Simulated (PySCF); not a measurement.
Isomers of C6H11O2P, one GFN2-xTB conformer each. Single-point energies are computed at PBE0/pcSseg-1 (PySCF, gas phase, no added dispersion term), electronic only.

```csv
SMILES,GFN2-xTB relative energy (kJ/mol)
C=CC[P@](=O)(O)C1CC1,104.1
C=CP1(=O)CCOCC1,138.6
COC1=C(C)C[P@H](=O)C1,96.9
COC1=C[P@](C)(=O)CC1,86.8
C#CC[P@@](=O)(O)CCC,139.0
COC=C=PCCOC,452.2
CC(=O)C[P@@]1(=O)C[C@H]1C,205.0
COC(=O)P(C)C1CC1,254.0
COC1=C(C)[P@H](=O)CC1,93.4
C[P@@](=O)(O)C1=CCCC1,0.0
```

Conformers: `[CH2:1]=[CH:2][CH2:3][P@:4](=[O:5])([OH:6])[CH:7]1[CH2:8][CH2:9]1` with C1–C2–C3–P4 108°, C2–C3–P4–O5 51°, C3–P4–O6–H 122°, C3–P4–C7–C8 -86°; `[CH2:1]=[CH:2][P:3]1(=[O:4])[CH2:5][CH2:6][O:7][CH2:8][CH2:9]1` with C1–C2–P3–O4 0°, C2–P3–C5–C6 165°, P3–C5–C6–O7 -63°, C5–C6–O7–C8 70°, C6–O7–C8–C9 -70°; `[CH3:1][O:2][C:3]1=[C:4]([CH3:5])[CH2:6][P@H:7](=[O:8])[CH2:9]1` with C1–O2–C3–C4 -178°, C3–C4–C6–P7 -19°, C4–C6–P7–O8 151°, C6–P7–C9–C3 -24°, O2–C3–C9–P7 -164°; `[CH3:1][O:2][C:3]1=[CH:4][P@:5]([CH3:6])(=[O:7])[CH2:8][CH2:9]1` with C1–O2–C3–C4 0°, C3–C4–P5–C6 -96°, C4–P5–C8–C9 -21°, P5–C8–C9–C3 25°, O2–C3–C9–C8 163°; `[CH:1]#[C:2][CH2:3][P@@:4](=[O:5])([OH:6])[CH2:7][CH2:8][CH3:9]` with C2–C3–P4–O5 -176°, C3–P4–O6–H -118°, C3–P4–C7–C8 179°, P4–C7–C8–C9 -177°; `[CH3:1][O:2][CH:3]=[C:4]=[P:5][CH2:6][CH2:7][O:8][CH3:9]` with C1–O2–C3–C4 178°, C4–P5–C6–C7 170°, P5–C6–C7–O8 41°, C6–C7–O8–C9 -172°; `[CH3:1][C:2](=[O:3])[CH2:4][P@@:5]1(=[O:6])[CH2:7][C@H:8]1[CH3:9]` with C1–C2–C4–P5 -87°, C2–C4–P5–O6 68°; `[CH3:1][O:2][C:3](=[O:4])[P:5]([CH3:6])[CH:7]1[CH2:8][CH2:9]1` with C1–O2–C3–O4 0°, O2–C3–P5–C6 -154°, C3–P5–C7–C8 173°; `[CH3:1][O:2][C:3]1=[C:4]([CH3:5])[P@H:6](=[O:7])[CH2:8][CH2:9]1` with C1–O2–C3–C4 174°, C3–C4–P6–O7 138°, C4–P6–C8–C9 -21°, P6–C8–C9–C3 24°, O2–C3–C9–C8 166°; `[CH3:1][P@@:2](=[O:3])([OH:4])[C:5]1=[CH:6][CH2:7][CH2:8][CH2:9]1` with C1–P2–O4–H -136°, C1–P2–C5–C6 -89°, C5–C6–C7–C8 -10°, C6–C7–C8–C9 16°, C7–C8–C9–C5 -16°, P2–C5–C9–C8 -171°.

What does PBE0/pcSseg-1 give for the same structures?

```tsv
SMILES	PBE0/pcSseg-1 E (Eh)	PBE0/pcSseg-1 (kJ/mol)	GFN2-xTB (kJ/mol)	point group
C[P@@](=O)(O)C1=CCCC1	-726.47504	0.0	0.0	C1
COC1=C[P@](C)(=O)CC1	-726.44207	86.5	86.8	C1
C=CC[P@](=O)(O)C1CC1	-726.43481	105.6	104.1	C1
COC1=C(C)[P@H](=O)CC1	-726.42354	135.2	93.4	C1
C=CP1(=O)CCOCC1	-726.42307	136.4	138.6	Cs
COC1=C(C)C[P@H](=O)C1	-726.42089	142.2	96.9	C1
C#CC[P@@](=O)(O)CCC	-726.41740	151.3	139.0	C1
CC(=O)C[P@@]1(=O)C[C@H]1C	-726.41497	157.7	205.0	C1
COC(=O)P(C)C1CC1	-726.41007	170.6	254.0	C1
COC=C=PCCOC	-726.31813	412.0	452.2	C1
```

Both levels put the same isomer lowest; measured from each level's own lowest isomer, the values differ by up to 83.4 kJ/mol (COC(=O)P(C)C1CC1: 254.0 against 170.6). As drawn, the lowest has an O–H bond and a P=O bond, which the highest lacks; the highest has cumulated double bonds, which the lowest lacks. Neighbours about 10 kJ/mol apart or less (COC1=C(C)[P@H](=O)CC1 and C=CP1(=O)CCOCC1; C=CP1(=O)CCOCC1 and COC1=C(C)C[P@H](=O)C1; COC1=C(C)C[P@H](=O)C1 and C#CC[P@@](=O)(O)CCC; C#CC[P@@](=O)(O)CCC and CC(=O)C[P@@]1(=O)C[C@H]1C) can change places with a better method, another conformer or zero-point energy.

Which frontier levels, dipoles and rotational constants go with these structures?

| SMILES | HOMO (eV, PBE0/pcSseg-1) | LUMO (eV) | dipole (D) | A, B, C (MHz) |
| --- | --- | --- | --- | --- |
| C[P@@](=O)(O)C1=CCCC1 | -7.39 | -0.32 | 3.07 | 2644, 907.5, 837.8 |
| COC1=C[P@](C)(=O)CC1 | -7.06 | 0.15 | 4.64 | 2623, 888.6, 811.6 |
| C=CC[P@](=O)(O)C1CC1 | -7.36 | 0.12 | 2.36 | 2985, 856.3, 812.3 |
| COC1=C(C)[P@H](=O)CC1 | -6.65 | 0.11 | 5.99 | 2532, 995.5, 750.2 |
| C=CP1(=O)CCOCC1 | -7.53 | -0.67 | 2.96 | 2839, 998.1, 933.0 |
| COC1=C(C)C[P@H](=O)C1 | -6.32 | 0.58 | 3.85 | 2149, 1031, 724.6 |
| C#CC[P@@](=O)(O)CCC | -7.57 | 0.74 | 2.05 | 1830, 940.3, 739.2 |
| CC(=O)C[P@@]1(=O)C[C@H]1C | -7.12 | -0.88 | 2.95 | 2037, 1148, 860.9 |
| COC(=O)P(C)C1CC1 | -6.90 | -0.10 | 2.20 | 1992, 1065, 753.8 |
| COC=C=PCCOC | -6.07 | -1.25 | 1.52 | 6369, 417.9, 404.8 |

Run times: 10 timed runs behind this (PBE0/pcSseg-1 NMR shielding; inputs of 20 atoms) took 38 s to 2.5 min of wall time each (median 72 s), on one thread of various Arm Neoverse and Intel Xeon processors (where recorded). Some hosts were shared, so the times are rough.
